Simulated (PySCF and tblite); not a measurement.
5 regioisomers of C₅H₇NS₂:

```
isomer                                             SMILES
     A    [CH3:1][S:2][c:3]1[s:4][n:5][cH:6][c:7]1[CH3:8]
     B    [CH3:1][S:2][c:3]1[n:4][s:5][cH:6][c:7]1[CH3:8]
     C    [CH3:1][S:2][c:3]1[cH:4][s:5][n:6][c:7]1[CH3:8]
     D    [CH3:1][S:2][c:3]1[cH:4][n:5][s:6][c:7]1[CH3:8]
     E  [CH3:1][S:2][c:3]1[cH:4][c:5]([CH3:6])[s:7][n:8]1
```

Protocol: conformer search, at most 4 conformers an isomer, GFN2-xTB geometries, energies PBE0/pcSseg-1 (D3(BJ) added where defined), GIAO shieldings PBE0/pcSseg-1, weights at 298.15 K with GFN2-xTB thermal terms. Programs: PySCF with density fitting and tblite.

Question: What shifts does each isomer give (ppm)?

Answer: 
A: ¹H (against TMS): 8.19 (H6, 1H), 2.56 (H1, 3H), 2.36 (H8, 3H). ¹³C (against TMS): 172.7 (C3), 162.5 (C6), 130.1 (C7), 22.0 (C1), 12.4 (C8). ¹⁵N (against NH3): 331.0 (N5).

B: ¹H (against TMS): 8.00 (H6, 1H), 2.68 (H1, 3H), 2.40 (H8, 3H). ¹³C (against TMS): 169.2 (C3), 153.5 (C6), 134.6 (C7), 20.1 (C1), 13.8 (C8). ¹⁵N (against NH3): 309.2 (N4).

C: ¹H (against TMS): 7.35 (H4, 1H), 2.60 (H8, 3H), 2.50 (H1, 3H). ¹³C (against TMS): 165.0 (C7), 142.8 (C4), 138.8 (C3), 20.8 (C1), 19.5 (C8). ¹⁵N (against NH3): 334.4 (N6).

D: ¹H (against TMS): 7.97 (H4, 1H), 2.61 (H1, 3H), 2.54 (H8, 3H). ¹³C (against TMS): 163.1 (C7), 155.1 (C4), 135.6 (C3), 20.3 (C1), 13.6 (C8). ¹⁵N (against NH3): 341.7 (N5).

E: ¹H (against TMS): 6.76 (H4, 1H), 2.71 (H6, 3H), 2.62 (H1, 3H). ¹³C (against TMS): 177.1 (C5), 169.3 (C3), 124.1 (C4), 19.8 (C1), 16.0 (C6). ¹⁵N (against NH3): 304.2 (N8).

Unscaled ¹⁵N shifts at such levels can be off by tens of ppm; differences between conformers or isomers are more reliable. Shifts are unscaled: against experiment ¹³C can be off by 15 ppm or more and ¹H by 0.8 ppm. The minima are those of GFN2-xTB; planar forms about aryl–S or allylic bonds may be saddles in DFT. The search found a single conformer for at least one isomer; other rotamers may be missing.


¹⁵N shifts are against a computed isolated NH3 molecule, about 20 ppm from the liquid.

Cost: the calculation behind this (15 atoms in its input) took 3 min (wall time) on one thread of Arm Neoverse V1, with a peak memory of 0.87 GiB. The host was shared, so the time is rough.
